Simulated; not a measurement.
The numbers below are computed, except where a source is named.
Species: Tl10+. Configuration: [Kr] 4d10 4f14 5s2 5p4 5d3 6p2 (not the ground configuration).

Level of theory: Dirac Kohn-Sham, exchange-only LDA, spin-unpolarised, spherical densities, finite nucleus; open shells fill j = l - 1/2 first; Fermi nuclear charge, rms radius 5.4759 fm (a radial shooting solver on a logarithmic mesh with Libxc functionals).

Energy parts (eV):
| part | energy |
|---|---|
| total | -550426.78 |
| kinetic | 637474.73 |
| electron-nucleus | -1377796.66 |
| Hartree | 199564.07 |
| exchange | -9668.92 |

Orbitals (lengths in bohr, moments of r in powers of bohr; r(max) is where P^2 peaks; r(90%) holds 90 % of the orbital's charge):
orbital,occ.,eigenvalue (eV),r(90%),<r>,r(max)
1s1/2,2,-85556.61,0.0299,0.01633,0.01004
2s1/2,2,-15380.47,0.107,0.06812,0.05841
2p1/2,2,-14782.07,0.0934,0.05591,0.04280
2p3/2,4,-12718.74,0.105,0.06470,0.05040
3s1/2,2,-3813.713,0.261,0.1771,0.1643
3p1/2,2,-3541.887,0.252,0.1674,0.1531
3p3/2,4,-3083.081,0.275,0.1835,0.1685
3d3/2,4,-2630.784,0.248,0.1595,0.1308
3d5/2,6,-2532.664,0.254,0.1644,0.1350
4s1/2,2,-995.0205,0.562,0.3914,0.3694
4p1/2,2,-877.6005,0.571,0.3927,0.3669
4p3/2,4,-765.5035,0.619,0.4271,0.3984
4d3/2,4,-572.8225,0.644,0.4322,0.3898
4d5/2,6,-551.8374,0.660,0.4432,0.3994
4f5/2,6,-302.3202,0.726,0.4579,0.3540
4f7/2,8,-297.6226,0.735,0.4639,0.3584
5s1/2,2,-307.2141,1.19,0.8438,0.7955
5p1/2,2,-265.3434,1.26,0.8876,0.8289
5p3/2,2,-241.3271,1.36,0.9570,0.8962
5d3/2,3,-178.3103,1.56,1.084,0.9951
5d5/2,0,-174.5420,1.59,1.106,1.017
6p1/2,2,-121.2998,2.43,1.748,1.710
6p3/2,0,-114.0471,2.57,1.850,1.821

The highest occupied level is 6p1/2 at -121.30 eV. The configuration is held as typed, so some empty levels lie below it. The density falls to 0.001 e/bohr^3 at r = 3.00 bohr. Summed over all electrons, <r^2> = 24.10 bohr^2, which gives a Langevin (diamagnetic) susceptibility term of -19.1 x 10^-6 cm^3/mol. The electron density at the nucleus is 2.513e+06 e/bohr^3.

Run time: the calculation behind this took 0.18 s (wall time) on one thread (processor not recorded).
